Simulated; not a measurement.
Cf40+, configuration [Kr] 4d10 4f12.

Method: scalar-relativistic Kohn-Sham, PBE, spin-polarised, spherical densities, finite nucleus; open shells are filled with parallel spins first (spin-orbit coupling, left out, can overturn this in heavy ions); Fermi nuclear charge, rms radius 5.84 fm (estimated from 0.836 A^(1/3) + 0.57 fm); computed with a radial shooting solver on a logarithmic mesh with Libxc functionals.

Energy parts (eV):
total: -872068.36
kinetic: 1058316.85
electron-nucleus: -2148209.19
Hartree: 230648.43
exchange-correlation: -12824.45

Orbitals (lengths in bohr, moments of r in powers of bohr; r(max) is where P^2 peaks; r(90%) holds 90 % of the orbital's charge):
orbital  occ.  eigenvalue (eV)       <r^4>  r(90%)    r(max)      <r>
1s up       1        -136967.2   1.389e-07  0.0231  0.007212  0.01240
1s down     1        -136967.3   1.389e-07  0.0231  0.007212  0.01240
2s up       1        -27429.75  0.00001837  0.0815   0.04369  0.05197
2s down     1        -27429.64  0.00001837  0.0815   0.04369  0.05197
2p up       3        -22530.89  0.00001790  0.0808   0.03805  0.04933
2p down     3        -22530.79  0.00001789  0.0808   0.03805  0.04933
3s up       1        -8116.722   0.0006401   0.197    0.1241   0.1340
3s down     1        -8113.861   0.0006395   0.197    0.1241   0.1340
3p up       3        -6773.718   0.0007996   0.209    0.1284   0.1396
3p down     3        -6770.603   0.0007988   0.209    0.1283   0.1396
3d up       5        -5723.978   0.0006192   0.197    0.1052   0.1273
3d down     5        -5721.547   0.0006182   0.197    0.1052   0.1273
4s up       1        -3124.069     0.01166   0.405    0.2731   0.2839
4s down     1        -3119.867     0.01168   0.405    0.2731   0.2840
4p up       3        -2674.666     0.01609   0.439    0.2936   0.3060
4p down     3        -2670.815     0.01612   0.440    0.2937   0.3061
4d up       5        -2268.389     0.01853   0.457    0.2940   0.3121
4d down     5        -2264.581     0.01858   0.458    0.2941   0.3123
4f up       7        -1864.400     0.01635   0.447    0.2483   0.2955
4f down     5        -1859.952     0.01643   0.447    0.2484   0.2958

The highest occupied level is 4f down at -1860.0 eV. Summed over all electrons, <r^2> = 3.527 bohr^2, which gives a Langevin (diamagnetic) susceptibility term of -2.79 x 10^-6 cm^3/mol. For comparison, the ionisation energy in NIST's Atomic Spectra Database is 1790 eV (theoretical). In exact Kohn-Sham theory the highest level is minus the ionisation energy, but local and semilocal functionals leave it too shallow, through self-interaction and a potential that decays too fast; potentials with the right tail come closer. The electron density at the nucleus is 1.147e+07 e/bohr^3 (large components only). The density falls to 0.001 e/bohr^3 at r = 0.97 bohr. The spin density at the nucleus is -56.2 e/bohr^3 (1s 0.1, 2s -12.1, 3s -110.5, 4s 66.3). Spin moment in Bohr magnetons: 2.

The run behind this took 0.23 s (wall time) on one thread (processor not recorded).
